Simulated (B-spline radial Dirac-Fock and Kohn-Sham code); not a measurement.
These are calculated numbers from a radial atomic solver; the model is a relativistic central-field model (Hartree-Slater potential of the initial state, Latter tail, multipole expansion of the photon field, Dirac-Fock thresholds). Kinetic energies are from the vacuum level. Open shells are spread statistically over j, without multiplet splitting. Without correlation, outer binding energies are uncertain by a few eV, most for open f shells.

Q: A free atom or ion in its tabulated ground configuration is ionised with 1650 eV photons and gives these photoelectron lines. Identify it and assign the lines.

```
kinetic energy (eV)  relative cross section
              212.0                     9.6
              374.6                     9.0
              591.8                    36.5
              852.2                    51.9
              892.2                    77.4
             1236.3                    78.7
             1246.3                   100.0
             1291.6                     3.3
             1356.4                     3.2
             1406.5                     9.8
             1504.8                    10.2
             1512.3                    14.8
             1559.8                    0.77
             1581.3                    0.66
             1590.9                     1.9
             1606.8                    0.47
             1607.5                    0.60
```

A: Pa⁴⁺, [Rn] 5f1. Binding energies are hν less the kinetic energy: 4s 1438.0 eV, 4p1/2 1275.4 eV, 4p3/2 1058.2 eV, 4d3/2 797.8 eV, 4d5/2 757.8 eV, 4f5/2 413.7 eV, 4f7/2 403.7 eV, 5s 358.4 eV, 5p1/2 293.6 eV, 5p3/2 243.5 eV, 5d3/2 145.2 eV, 5d5/2 137.7 eV, 6s 90.25 eV, 6p1/2 68.71 eV, 6p3/2 59.14 eV, 5f5/2 43.16 eV, 5f7/2 42.46 eV.

Q: A free atom or ion in its tabulated ground configuration is ionised with 6000 eV photons and gives these photoelectron lines. Identify it and assign the lines.

| kinetic energy (eV) | relative cross section |
| --- | --- |
| 458.8 | 49.6 |
| 1119.7 | 75.5 |
| 1379.9 | 100.0 |
| 3916.0 | 4.4 |
| 4115.5 | 5.8 |
| 4490.7 | 14.1 |
| 4803.7 | 14.2 |
| 4870.3 | 18.8 |
| 5284.0 | 6.1 |
| 5301.9 | 7.4 |
| 5420.2 | 1.4 |
| 5504.7 | 1.7 |
| 5601.5 | 3.7 |
| 5728.6 | 3.1 |
| 5743.5 | 4.1 |
| 5861.4 | 0.37 |
| 5882.4 | 0.47 |
| 5882.6 | 0.80 |
| 5884.9 | 0.56 |

A: Fm⁷⁺, [Rn] 5f7. Binding energies are hν less the kinetic energy: 3p3/2 5541.2 eV, 3d3/2 4880.3 eV, 3d5/2 4620.1 eV, 4s 2084.0 eV, 4p1/2 1884.5 eV, 4p3/2 1509.3 eV, 4d3/2 1196.3 eV, 4d5/2 1129.7 eV, 4f5/2 716.0 eV, 4f7/2 698.1 eV, 5s 579.8 eV, 5p1/2 495.3 eV, 5p3/2 398.5 eV, 5d3/2 271.4 eV, 5d5/2 256.5 eV, 6p1/2 138.6 eV, 5f5/2 117.6 eV, 6p3/2 117.4 eV, 5f7/2 115.1 eV.

Q: A free atom or ion in its tabulated ground configuration is ionised with 600 eV photons and gives these photoelectron lines. Identify it and assign the lines.

```
kinetic energy (eV)  relative cross section
              310.0                    39.8
              359.9                    50.3
              362.9                   100.0
              435.7                    22.2
              436.1                    32.9
```

A: Cu⁷⁺, [Ar] 3d4. Binding energies are hν less the kinetic energy: 3s 290.0 eV, 3p1/2 240.1 eV, 3p3/2 237.1 eV, 3d3/2 164.3 eV, 3d5/2 163.9 eV.

Q: A free atom or ion in its tabulated ground configuration is ionised with 1710 eV photons and gives these photoelectron lines. Identify it and assign the lines.

```tsv
kinetic energy (eV)	relative cross section
958.0	100.0
1631.6	5.4
1650.7	0.25
1650.7	0.49
```

A: F²⁺, [He] 2s2 2p3. Binding energies are hν less the kinetic energy: 1s 752.0 eV, 2s 78.40 eV, 2p1/2 59.35 eV, 2p3/2 59.26 eV.

Timing: one of the runs behind this took 2.7 s of wall time on one thread of Intel Xeon Platinum 8488C (Sapphire Rapids). The host was shared with other jobs.
